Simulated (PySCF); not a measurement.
Computed vibrations of [La(ox)]+

[La(ox)]+ (singlet). PySCF 2.14.0, RKS PBE0, La lcecp-1-SVP with ECP46, O def2-SVP, C def2-SVP; non-relativistic Hamiltonian with scalar-relativistic core potentials where named; density fitting; no spin-orbit coupling. Central differences of gradients.

```xyz
7

La    0.0000    0.0000   -1.1103
O     1.2612    0.0000    0.5812
O    -1.2612    0.0000    0.5812
C     0.7849    0.0000    1.8631
C    -0.7849    0.0000    1.8631
O     1.4411    0.0000    2.8420
O    -1.4411    0.0000    2.8420
```

Run from Python with OMP_NUM_THREADS=2. Where DIIS fails, smearing, a level shift and second-order steps follow.
It took 86 s on 2 threads of Arm Neoverse V2, with other jobs on the host.

(1) What are the harmonic wavenumbers and infrared intensities?

(2) Is this a minimum?

## Answers

(1) Modes are labelled in C2v; negative numbers are unstable modes, those under 60 cm⁻¹ near the noise; a finer grid moves soft modes by up to 10 cm⁻¹.
| cm⁻¹ | km/mol | symmetry |
| --- | --- | --- |
| 89 | 0.0 | a2 |
| 137 | 6.6 | b1 |
| 337 | 41.5 | a1 |
| 341 | 0.1 | a1 |
| 352 | 23.1 | b2 |
| 495 | 54.0 | b1 |
| 552 | 4.4 | b2 |
| 593 | 19.6 | a1 |
| 789 | 97.3 | b2 |
| 827 | 0.0 | a2 |
| 884 | 188.0 | a1 |
| 976 | 41.5 | b2 |
| 1188 | 548.8 | a1 |
| 1958 | 115.1 | b2 |
| 1973 | 581.1 | a1 |

(2) Yes. Ideal gas at 298.15 K and 1 bar: S = 344.8 J/(mol K), Cp = 94.0 J/(mol K), H − H(0 K) = 18.8 kJ/mol (rigid rotor, harmonic modes, spin degeneracy alone).
